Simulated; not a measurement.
Results of a calculation; reference values are marked as such.
Species: Ac II. Configuration: [Rn] 5f1 7p1 (not the ground configuration).

Level of theory: Dirac Kohn-Sham, BLYP, spin-unpolarised, spherical densities, finite nucleus; open shells are shared between the two j in proportion to 2j + 1; Fermi nuclear charge, rms radius 5.6697 fm (a radial shooting solver on a logarithmic mesh with Libxc functionals).

Energy parts (hartree):
part                       energy
total                 -25774.2527
kinetic                31003.8329
electron-nucleus      -66000.3835
Hartree                 9673.8639
exchange-correlation    -451.5659

Orbitals (lengths in bohr, moments of r in powers of bohr; r(max) is where P^2 peaks):
| orbital | occ. | eigenvalue (hartree) | <1/r> | r(max) |
|---|---|---|---|---|
| 1s1/2 | 2 | -3923.719 | 115.6 | 0.008617 |
| 2s1/2 | 2 | -723.7625 | 29.03 | 0.05105 |
| 2p1/2 | 2 | -697.7471 | 29.00 | 0.03671 |
| 2p3/2 | 4 | -578.2995 | 21.93 | 0.04526 |
| 3s1/2 | 2 | -180.5309 | 10.60 | 0.1439 |
| 3p1/2 | 2 | -168.5831 | 10.51 | 0.1334 |
| 3p3/2 | 4 | -141.3105 | 8.649 | 0.1504 |
| 3d3/2 | 4 | -121.9324 | 8.552 | 0.1160 |
| 3d5/2 | 6 | -116.3043 | 8.164 | 0.1206 |
| 4s1/2 | 2 | -44.92542 | 4.534 | 0.3210 |
| 4p1/2 | 2 | -39.57482 | 4.427 | 0.3172 |
| 4p3/2 | 4 | -32.58827 | 3.784 | 0.3507 |
| 4d3/2 | 4 | -23.93826 | 3.600 | 0.3393 |
| 4d5/2 | 6 | -22.64289 | 3.464 | 0.3491 |
| 4f5/2 | 6 | -11.30587 | 3.180 | 0.2999 |
| 4f7/2 | 8 | -10.97967 | 3.129 | 0.3042 |
| 5s1/2 | 2 | -9.72559 | 1.981 | 0.6751 |
| 5p1/2 | 2 | -7.70805 | 1.868 | 0.6976 |
| 5p3/2 | 4 | -6.14056 | 1.632 | 0.7700 |
| 5d3/2 | 4 | -3.19465 | 1.399 | 0.8446 |
| 5d5/2 | 6 | -2.96889 | 1.349 | 0.8694 |
| 6s1/2 | 2 | -1.65070 | 0.8171 | 1.472 |
| 6p1/2 | 2 | -1.10035 | 0.7145 | 1.624 |
| 6p3/2 | 4 | -0.86191 | 0.6198 | 1.826 |
| 7p1/2 | 0.333333 | -0.22188 | 0.2513 | 4.414 |
| 7p3/2 | 0.666667 | -0.19346 | 0.2254 | 4.966 |
| 5f5/2 | 0.428571 | -0.17585 | 0.6702 | 1.283 |
| 5f7/2 | 0.571429 | -0.16218 | 0.6395 | 1.318 |

The highest occupied level is 5f7/2 at -4.413 eV. Summed over all electrons, <r^2> = 93.12 bohr^2, which gives a Langevin (diamagnetic) susceptibility term of -73.8 x 10^-6 cm^3/mol.

Time and hardware: the calculation behind this took 0.27 s of wall time on one thread (processor not recorded).
